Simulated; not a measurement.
**Nudged elastic band run: FH5W**

The input (input.yaml):

```yaml
crystal:
  periodic: [false, false, false]
  atoms:
    - { symbol: W, position_ang: [-0.018676, 0.1839, 0.386303] }
    - { symbol: F, position_ang: [0.691318, 0.361112, 2.099393] }
    - { symbol: H, position_ang: [1.315915, -0.736169, 0.096382] }
    - { symbol: H, position_ang: [-0.161663, 1.66642, -0.425277] }
    - { symbol: H, position_ang: [-1.533798, -0.578015, 0.378347] }
    - { symbol: H, position_ang: [-0.145955, -1.215743, -0.523458] }
    - { symbol: H, position_ang: [0.792458, 0.318493, -1.07219] }
basis:
  gaussian: { orbitals: def2-SVP }
hamiltonian:
  xc: pbe0
  dispersion: d4
neb:
  order_check: false
  images: 5
  f_tol: 0.05
  max_iterations: 60
  final_atoms:
    - { symbol: W, position_ang: [-0.31338496, 0.16811362, -0.32114406] }
    - { symbol: F, position_ang: [0.72174529, -0.41146452, 1.68854135] }
    - { symbol: H, position_ang: [1.50485032, 0.08197555, 1.58886082] }
    - { symbol: H, position_ang: [0.50398209, 1.63862559, 0.00971886] }
    - { symbol: H, position_ang: [-1.69525747, -0.18518405, 0.61240117] }
    - { symbol: H, position_ang: [0.72041654, -1.13323274, -0.65362007] }
    - { symbol: H, position_ang: [-0.5027528, -0.15883544, -1.98525808] }
  initial_path:
    images:
      - { positions_ang: [[-0.018676, 0.1839, 0.386303], [0.691318, 0.361112, 2.099393], [1.315915, -0.736169, 0.096382], [-0.161663, 1.66642, -0.425277], [-1.533798, -0.578015, 0.378347], [-0.145955, -1.215743, -0.523458], [0.792458, 0.318493, -1.07219]] }
      - { positions_ang: [[-0.01051931, 0.12487146, 0.25573914], [0.74658962, 0.20785797, 2.0184371], [1.44369035, -0.49836544, 0.3639101], [-0.11552161, 1.68528552, -0.24848557], [-1.59334292, -0.39116852, 0.22569991], [-0.08569434, -1.38029128, -0.38759682], [0.55439721, 0.2518083, -1.28820385]] }
      - { positions_ang: [[-0.00236261, 0.06584291, 0.12517527], [0.80186124, 0.05460394, 1.9374812], [1.5714657, -0.26056189, 0.63143819], [-0.06938022, 1.70415104, -0.07169415], [-1.65288785, -0.20432205, 0.07305283], [-0.02543367, -1.54483955, -0.25173564], [0.31633641, 0.1851236, -1.5042177]] }
      - { positions_ang: [[0.00579408, 0.00681437, -0.00538859], [0.85713286, -0.09865008, 1.85652529], [1.69924105, -0.02275833, 0.89896629], [-0.02323883, 1.72301656, 0.10509728], [-1.71243277, -0.01747557, -0.07959426], [0.03482699, -1.70938783, -0.11587445], [0.07827562, 0.11843889, -1.72023155]] }
      - { positions_ang: [[-0.10059893, 0.06058078, -0.11064041], [0.81200367, -0.20292156, 1.80053065], [1.63444414, 0.01215296, 1.12893113], [0.15250148, 1.69488623, 0.07330447], [-1.70670767, -0.0733784, 0.15107088], [0.26335684, -1.51733613, -0.29512299], [-0.11540052, 0.02601412, -1.80857373]] }
      - { positions_ang: [[-0.20699195, 0.1143472, -0.21589223], [0.76687448, -0.30719304, 1.744536], [1.56964723, 0.04706425, 1.35889598], [0.32824178, 1.66675591, 0.04151166], [-1.70098257, -0.12928123, 0.38173603], [0.49188669, -1.32528444, -0.47437153], [-0.30907666, -0.06641066, -1.8969159]] }
      - { positions_ang: [[-0.31338496, 0.16811362, -0.32114406], [0.72174529, -0.41146452, 1.68854135], [1.50485032, 0.08197555, 1.58886082], [0.50398209, 1.63862559, 0.00971886], [-1.69525747, -0.18518405, 0.61240117], [0.72041654, -1.13323274, -0.65362007], [-0.5027528, -0.15883544, -1.98525808]] }
```

Launched with:

```bash
$ dft run input.yaml --threads 1 --pin off --max-ram 2048MiB --backend cpu --events-out ev --progress --plain --runs-dir out
```

Output, in part (warnings, iteration lines, the closing report on the highest movable image, with atoms numbered from 0):

```
NEB end point (image 0): max|allowed force component| = 2.733e-2 eV/Å (the criterion of neb.relax_end_points is 1.000e-2)
NEB end point (image 6): max|allowed force component| = 2.744e-2 eV/Å (the criterion of neb.relax_end_points is 1.000e-2)
NEB iter   1: max|band force component| = 6.450e0 eV/Å  barrier→ = 7.4260 eV  barrier← = 4.1534 eV  Δτ_max = 0.1942 Å  (459 SCF iters)
NEB iter   2: max|band force component| = 2.436e0 eV/Å  barrier→ = 6.2164 eV  barrier← = 2.9438 eV  Δτ_max = 0.1989 Å  (234 SCF iters)
NEB iter   3: max|band force component| = 2.257e0 eV/Å  barrier→ = 5.0483 eV  barrier← = 1.7757 eV  Δτ_max = 0.1024 Å  (201 SCF iters)
NEB iter   4: max|band force component| = 2.011e0 eV/Å  barrier→ = 4.4533 eV  barrier← = 1.1807 eV  Δτ_max = 0.1026 Å  (194 SCF iters)
NEB iter   5: max|band force component| = 3.138e0 eV/Å  barrier→ = 4.0588 eV  barrier← = 0.7861 eV  Δτ_max = 0.0500 Å  (193 SCF iters)
NEB iter   6: max|band force component| = 1.174e0 eV/Å  barrier→ = 3.8225 eV  barrier← = 0.5499 eV  Δτ_max = 0.1004 Å  (180 SCF iters)
NEB iter   7: max|band force component| = 8.484e-1 eV/Å  barrier→ = 3.6421 eV  barrier← = 0.3694 eV  Δτ_max = 0.2000 Å  (187 SCF iters)
NEB iter   8: max|band force component| = 4.241e-1 eV/Å  barrier→ = 3.4700 eV  barrier← = 0.1974 eV  CI = image 3  Δτ_max = 0.1969 Å  (199 SCF iters)
NEB iter   9: max|band force component| = 8.002e-1 eV/Å  barrier→ = 3.4715 eV  barrier← = 0.1989 eV  CI = image 3  Δτ_max = 0.1013 Å  (188 SCF iters)
NEB iter  10: max|band force component| = 7.393e-1 eV/Å  barrier→ = 3.4640 eV  barrier← = 0.1914 eV  CI = image 3  Δτ_max = 0.1025 Å  (183 SCF iters)
NEB iter  11: max|band force component| = 3.621e-1 eV/Å  barrier→ = 3.4338 eV  barrier← = 0.1612 eV  CI = image 3  Δτ_max = 0.2000 Å  (187 SCF iters)
NEB iter  12: max|band force component| = 5.855e-1 eV/Å  barrier→ = 3.3777 eV  barrier← = 0.1051 eV  CI = image 3  Δτ_max = 0.1000 Å  (183 SCF iters)
NEB iter  13: max|band force component| = 6.627e-1 eV/Å  barrier→ = 3.3414 eV  barrier← = 0.0688 eV  CI = image 3  Δτ_max = 0.0497 Å  (181 SCF iters)
NEB iter  14: max|band force component| = 3.053e-1 eV/Å  barrier→ = 3.3348 eV  barrier← = 0.0622 eV  CI = image 3  Δτ_max = 0.1011 Å  (181 SCF iters)
NEB iter  15: max|band force component| = 1.028e0 eV/Å  barrier→ = 3.3164 eV  barrier← = 0.0438 eV  CI = image 4  Δτ_max = 0.0506 Å  (186 SCF iters)
NEB iter  16: max|band force component| = 6.692e-1 eV/Å  barrier→ = 3.3266 eV  barrier← = 0.0539 eV  CI = image 4  Δτ_max = 0.0502 Å  (181 SCF iters)
NEB iter  17: max|band force component| = 6.721e-1 eV/Å  barrier→ = 3.3280 eV  barrier← = 0.0554 eV  CI = image 4  Δτ_max = 0.0505 Å  (183 SCF iters)
NEB iter  18: max|band force component| = 7.346e-1 eV/Å  barrier→ = 3.3308 eV  barrier← = 0.0582 eV  CI = image 4  Δτ_max = 0.0504 Å  (178 SCF iters)
NEB iter  19: max|band force component| = 7.946e-1 eV/Å  barrier→ = 3.3316 eV  barrier← = 0.0590 eV  CI = image 4  Δτ_max = 0.1015 Å  (179 SCF iters)
NEB iter  20: max|band force component| = 1.211e0 eV/Å  barrier→ = 3.3308 eV  barrier← = 0.0582 eV  CI = image 4  Δτ_max = 0.0997 Å  (181 SCF iters)
NEB iter  21: max|band force component| = 9.729e-1 eV/Å  barrier→ = 3.3299 eV  barrier← = 0.0573 eV  CI = image 4  Δτ_max = 0.1591 Å  (182 SCF iters)
NEB iter  22: max|band force component| = 5.904e-1 eV/Å  barrier→ = 3.3289 eV  barrier← = 0.0563 eV  CI = image 4  Δτ_max = 0.1843 Å  (177 SCF iters)
NEB iter  23: max|band force component| = 6.274e-1 eV/Å  barrier→ = 3.3285 eV  barrier← = 0.0558 eV  CI = image 4  Δτ_max = 0.0972 Å  (182 SCF iters)
NEB iter  24: max|band force component| = 5.008e-1 eV/Å  barrier→ = 3.3282 eV  barrier← = 0.0556 eV  CI = image 4  Δτ_max = 0.0977 Å  (178 SCF iters)
NEB iter  25: max|band force component| = 6.163e-1 eV/Å  barrier→ = 3.3282 eV  barrier← = 0.0555 eV  CI = image 4  Δτ_max = 0.0984 Å  (166 SCF iters)
NEB iter  26: max|band force component| = 8.196e-1 eV/Å  barrier→ = 3.3281 eV  barrier← = 0.0555 eV  CI = image 4  Δτ_max = 0.0501 Å  (172 SCF iters)
NEB iter  27: max|band force component| = 5.593e-1 eV/Å  barrier→ = 3.3281 eV  barrier← = 0.0554 eV  CI = image 4  Δτ_max = 0.0498 Å  (162 SCF iters)
NEB iter  28: max|band force component| = 4.263e-1 eV/Å  barrier→ = 3.3280 eV  barrier← = 0.0553 eV  CI = image 4  Δτ_max = 0.0999 Å  (162 SCF iters)
NEB iter  29: max|band force component| = 3.157e-1 eV/Å  barrier→ = 3.3279 eV  barrier← = 0.0552 eV  CI = image 4  Δτ_max = 0.1975 Å  (164 SCF iters)
NEB iter  30: max|band force component| = 7.873e-1 eV/Å  barrier→ = 3.3277 eV  barrier← = 0.0551 eV  CI = image 4  Δτ_max = 0.0992 Å  (168 SCF iters)
NEB iter  31: max|band force component| = 6.233e-1 eV/Å  barrier→ = 3.3276 eV  barrier← = 0.0549 eV  CI = image 4  Δτ_max = 0.0977 Å  (165 SCF iters)
NEB iter  32: max|band force component| = 2.284e-1 eV/Å  barrier→ = 3.3273 eV  barrier← = 0.0547 eV  CI = image 4  Δτ_max = 0.1947 Å  (161 SCF iters)
NEB iter  33: max|band force component| = 3.697e-1 eV/Å  barrier→ = 3.3269 eV  barrier← = 0.0543 eV  CI = image 4  Δτ_max = 0.0991 Å  (175 SCF iters)
NEB iter  34: max|band force component| = 3.429e-1 eV/Å  barrier→ = 3.3264 eV  barrier← = 0.0538 eV  CI = image 4  Δτ_max = 0.0853 Å  (163 SCF iters)
NEB iter  35: max|band force component| = 3.423e-1 eV/Å  barrier→ = 3.3258 eV  barrier← = 0.0532 eV  CI = image 4  Δτ_max = 0.0239 Å  (176 SCF iters)
NEB iter  36: max|band force component| = 1.407e-1 eV/Å  barrier→ = 3.3251 eV  barrier← = 0.0525 eV  CI = image 4  Δτ_max = 0.0357 Å  (158 SCF iters)
NEB iter  37: max|band force component| = 9.004e-2 eV/Å  barrier→ = 3.3242 eV  barrier← = 0.0516 eV  CI = image 4  Δτ_max = 0.0503 Å  (169 SCF iters)
NEB iter  38: max|band force component| = 1.120e-1 eV/Å  barrier→ = 3.3224 eV  barrier← = 0.0497 eV  CI = image 4  Δτ_max = 0.0415 Å  (170 SCF iters)
NEB iter  39: max|band force component| = 4.940e-2 eV/Å  barrier→ = 3.3199 eV  barrier← = 0.0473 eV  CI = image 4  Δτ_max = 0.0000 Å  (364 SCF iters)
Total energy: -4614.16987527 eV, -169.5676153197 hartree
Atom 0 at    -0.248241     0.230362    -0.226796 Å, force     0.018622    -0.016043     0.001093 eV/Å
Atom 1 at     1.163516     0.130844     1.575998 Å, force     0.023565     0.051316     0.015867 eV/Å
Atom 2 at     0.861314    -0.765629     1.426339 Å, force    -0.047002    -0.046189    -0.020227 eV/Å
Atom 3 at     0.203259     1.847786     0.017643 Å, force     0.002065     0.000120     0.001180 eV/Å
Atom 4 at    -1.728863    -0.291492     0.456949 Å, force     0.012467    -0.002911     0.009841 eV/Å
Atom 5 at     0.924366    -0.977741    -0.439257 Å, force    -0.005202     0.020413    -0.003002 eV/Å
Atom 6 at    -0.235751    -0.174133    -1.871375 Å, force    -0.004516    -0.006706    -0.004753 eV/Å
Dipole moment:    -0.028035    -0.125284     0.229771 e Å
```

The run converged. The profile has 2 maxima (images 1, 4) with wells between them (image 2): this band takes more than one step, which may be the mechanism or a detour left from its start path. Neighbouring images differ by up to 2.4 eV, so the band resolves the path poorly. A vibrational analysis at the climbing image gives 2 clearly imaginary modes (269i, 174i cm⁻¹): a point of higher order, so a lower path passes nearby. The orbitals stay closed-shell, which can raise the energy where a bond breaks towards radicals; this wasn't checked here.

Final band (atoms are numbered from 1 in the order of the input):

```
image  path coordinate (Å)  energy (kJ/mol)  W1–H3 (Å)  F2–H3 (Å)
    0                 0.00              0.0       1.65       2.37
    1                 1.55             93.1       1.66       2.24
    2                 3.09             74.0       1.70       3.23
    3                 4.64             91.7       1.66       2.22
    4                 6.18            320.3       2.23       0.96
    5                 7.09            319.1       2.54       0.93
    6                 8.00            315.8       2.64       0.93
```

Run time: 8.8 min on 1 thread of Arm Neoverse V1 (shared host), peak memory 0.14 GiB.
